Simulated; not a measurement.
U19+, configuration [Xe] 4f14 5d5.

All-electron calculation, non-relativistic Kohn-Sham, TPSS, spin-polarised, spherical densities, point nucleus; open shells are filled with parallel spins first (spin-orbit coupling, left out, can overturn this in heavy ions); meta-GGA in the generalised Kohn-Sham scheme; relativity is left out, which matters for an element this heavy. Program: a radial shooting solver on a logarithmic mesh with Libxc functionals.

Energy parts (hartree):
total: -25548.0908
kinetic: 25543.6693
electron-nucleus: -59543.3769
Hartree: 8871.4159
exchange-correlation: -419.7990

Orbitals (lengths in bohr, moments of r in powers of bohr; r(max) is where P^2 peaks):
orbital  occ.  eigenvalue (hartree)   r(max)       <r^4>
1s up       1             -3708.100  0.01091   3.275e-07
1s down     1             -3708.100  0.01091   3.275e-07
2s up       1             -654.8994  0.05903  0.00005127
2s down     1             -654.8470  0.05903  0.00005127
2p up       3             -633.9041  0.04570  0.00003180
2p down     3             -633.8651  0.04570  0.00003180
3s up       1             -175.6547   0.1595    0.001647
3s down     1             -175.6369   0.1595    0.001646
3p up       3             -165.4282   0.1495    0.001430
3p down     3             -165.4091   0.1495    0.001429
3d up       5             -146.4152   0.1166   0.0009129
3d down     5             -146.3784   0.1166   0.0009128
4s up       1             -54.73640   0.3473     0.03150
4s down     1             -54.71266   0.3475     0.03143
4p up       3             -50.00978   0.3440     0.03237
4p down     3             -49.97958   0.3442     0.03229
4d up       5             -41.23179   0.3314     0.03351
4d down     5             -41.18680   0.3316     0.03336
4f up       7             -29.10614   0.2812     0.03352
4f down     7             -29.05298   0.2812     0.03313
5s up       1             -22.10497   0.7034      0.4631
5s down     1             -21.82778   0.7012      0.4625
5p up       3             -20.18370   0.7207      0.5290
5p down     3             -19.90379   0.7188      0.5303
5d up       5             -16.75278   0.7584      0.7056
5d down     0             -16.47590   0.7579      0.7148

The highest occupied level is 5d up at -455.87 eV. Summed over all electrons, <r^2> = 13.57 bohr^2, which gives a Langevin (diamagnetic) susceptibility term of -10.7 x 10^-6 cm^3/mol. Spin moment in Bohr magnetons: 5. For comparison, the ionisation energy in NIST's Atomic Spectra Database is 458 eV (theoretical). In exact Kohn-Sham theory the highest level is minus the ionisation energy; the functional's error, spin-orbit coupling or QED terms that a run lacks, the filling of open shells and the uncertainty of a tabulated value can all part the two. The density falls to 0.001 e/bohr^3 at r = 1.82 bohr. Virial ratio -V/T = 2.00017.

The calculation behind this took 0.23 s of wall time on one thread (processor not recorded).
